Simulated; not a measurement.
# Insertion of a divalent centre (a silylene, a carbene or their kin)

Start structure (C2H8OSi, singlet), relaxed at PBE0-D4/def2-TZVP:

Si1  (-0.845, 0.357, 0.596)
C2  (0.861, 1.195, 0.765)
C3  (-0.246, -1.447, 0.335)
H4  (-1.787, 0.667, -1.747)
O5  (-0.863, 0.671, -1.474)
H6  (1.611, 0.836, 0.051)
H7  (0.793, 2.283, 0.686)
H8  (1.239, 0.973, 1.771)
H9  (0.620, -1.545, -0.335)
H10  (-1.042, -2.112, -0.012)
H11  (0.075, -1.834, 1.310)
H12  (-0.415, -0.045, -1.945)
(Å)

The step: C₂H₆Si (C[Si]C) + H₂O → C₂H₈OSi (C[SiH](C)O); bonds formed: Si1–H4; dative contacts that become bonds: Si1–O5; bonds broken: H4–O5. Computed with an electronic-structure code (basis: def2-TZVPP and def2-QZVPP); correlated methods freeze the cores. Extrapolation: Hartree–Fock as exp(−7.88 √X), correlation as X^−2.97. Energies below are by CCSD(T) at an estimated basis limit (MP2 extrapolated from triple and quadruple zeta, plus CCSD(T) − MP2 in triple zeta).

Question: What are the electronic barrier and the energy of the step, from the start structure to the end structure? (To be estimated.)

Answer: Computed: Barrier 17.70 kcal/mol; step energy -66.93 kcal/mol (downhill); reverse barrier, their difference, 84.63 kcal/mol. Barrier and step energy count from the start structure, the reverse barrier from the end structure.

The saddle point: One imaginary mode of 1420i cm⁻¹.
| pair | start (Å) | saddle (Å) | end (Å) |
| --- | --- | --- | --- |
| Si1–H4 | 2.54 | 1.65 | 1.50 |
| Si1–O5 | 2.09 | 1.93 | 1.66 |
| H4–O5 | 0.96 | 1.23 | 2.58 |

Zero-point energy (harmonic, PBE0-D4): ZPE is 60.92 kcal/mol at the start and 58.01 kcal/mol at the saddle, so the barrier goes from 17.70 to 14.79 kcal/mol.

First-order rate constant out of the start structure at 498 K by transition-state theory, with harmonic vibrational free energies alone and no tunnelling: ΔA‡ = 16.14 kcal/mol, so k = (kB T/h) exp(−ΔA‡/kB T) ≈ 10^6 s⁻¹ (an order of magnitude at best: rotation, the number of equivalent paths and anharmonicity are left out).

T1 diagnostic: at most 0.014. The restricted Hartree–Fock reference is unstable towards an unrestricted one at one or more of these structures.

Losses and insertions of silylenes and their heavier kin drive the gas-phase chemistry of silicon and germanium vapour deposition.

For scale, one of the runs: CCSD(T)/def2-TZVPP, 247 basis functions, launched by `dft run in.yaml --threads 4 --pin off --events-out ev --progress --plain --max-ram 9574MiB`. Time: 2.1 min of wall clock on 4 CPU threads of an Intel Xeon; the host was shared. Peak host memory: 5.1 GiB.
